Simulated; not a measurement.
Mean radius of the outermost occupied orbital (bohr) across the periodic table, ions of charge +2 in their NIST ground configurations, period by period with the f blocks last; some elements are not shown. All-electron calculation, scalar-relativistic Kohn-Sham, r2SCAN, spin-unpolarised, spherical densities, finite nucleus; meta-GGA in the generalised Kohn-Sham scheme; Fermi nuclear charge, rms radius of each element as measured or else 0.836 A^(1/3) + 0.57 fm. Program: a radial shooting solver on a logarithmic mesh with Libxc functionals.

Be 0.415(1s)  B 1.66(2s)  C 1.37(2s)  N 1.17(2s)  O 1.03(2s)  F 0.916(2s)  Ne 0.827(2s)
Mg 0.693(2s)  Al 2.24(3s)  Si 1.96(3s)  P 1.97(3p)  S 1.77(3p)  Cl 1.60(3p)  Ar 1.47(3p)
K 1.35(3p)  Ca 1.26(3p)  Sc 1.56(3d)  Ti 1.43(3d)  V 1.32(3d)  Cr 1.22(3d)  Mn 1.14(3d)  Fe 1.08(3d)  Co 1.02(3d)  Ni 0.964(3d)  Cu 0.917(3d)  Zn 0.875(3d)  Ga 2.08(4s)  Ge 1.94(4s)  As 2.13(4p)  Se 1.98(4p)  Br 1.85(4p)  Kr 1.73(4p)
Rb 1.63(4p)  Sr 1.55(4p)  Zr 2.00(4d)  Nb 1.84(4d)  Mo 1.72(4d)  Tc 1.61(4d)  Ru 1.52(4d)  Rh 1.44(4d)  Pd 1.37(4d)  Ag 1.30(4d)  Cd 1.25(4d)  In 2.34(5s)  Sn 2.22(5s)  Sb 2.48(5p)  Te 2.33(5p)  I 2.20(5p)  Xe 2.09(5p)
Cs 1.98(5p)  Ba 1.89(5p)  Lu 3.11(6s)  Hf 2.10(5d)  Ta 1.97(5d)  W 1.86(5d)  Re 1.77(5d)  Os 1.68(5d)  Ir 1.61(5d)  Pt 1.55(5d)  Au 1.49(5d)  Hg 1.43(5d)  Tl 2.26(6s)  Pb 2.16(6s)  Bi 2.60(6p)  Po 2.46(6p)  At 2.34(6p)  Rn 2.24(6p)
Fr 2.14(6p)  Ra 2.06(6p)  Lr 3.02(7s)  Rf 2.85(7s)  Db 2.77(7s)  Sg 2.67(7s)  Bh 2.57(7s)  Hs 2.49(7s)
La 2.56(5d)  Ce 1.79(5p)  Pr 1.75(5p)  Nd 1.71(5p)  Pm 1.68(5p)  Sm 1.64(5p)  Eu 1.61(5p)  Gd 2.34(5d)  Tb 1.56(5p)  Dy 1.53(5p)  Ho 1.50(5p)  Er 1.48(5p)  Tm 1.46(5p)  Yb 1.43(5p)
Ac 3.77(7s)  Th 2.85(6d)  Pa 2.78(6d)  U 1.83(6p)  Np 1.79(6p)  Pu 1.76(6p)  Am 1.73(6p)  Cm 1.70(6p)  Bk 1.67(6p)  Cf 1.64(6p)  Es 1.61(6p)  Fm 1.59(6p)  Md 1.57(6p)  No 1.55(6p)

Cost: 103 timed runs behind this needed 0.06 to 5.2 s of wall time each (median 0.14 s), on one thread (processor not recorded).
